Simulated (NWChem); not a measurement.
|  | SMILES | formula | geometry optimised at |
|---|---|---|---|
| A | O=C1OC([SiH3])O1 | C2H4O3Si | PBE0/def2-SVP |
| B | C=CC#C[SiH3] | C4H6Si | PBE0/def2-SVP |
| C | F[C@H]([SiH3])CCl | C2H6ClFSi | PBE0/def2-SVP |
| D | F/C=C(/[SiH3])Cl | C2H4ClFSi | PBE0/def2-SVP |

Task: Rank by dipole moment, lowest first, as NWChem gives it at OLYP/6-31G*. Flexible species stand in one conformer each, which need not be the lowest.

Result: B (1.10 D), D (1.81 D), C (2.39 D), A (3.67 D)
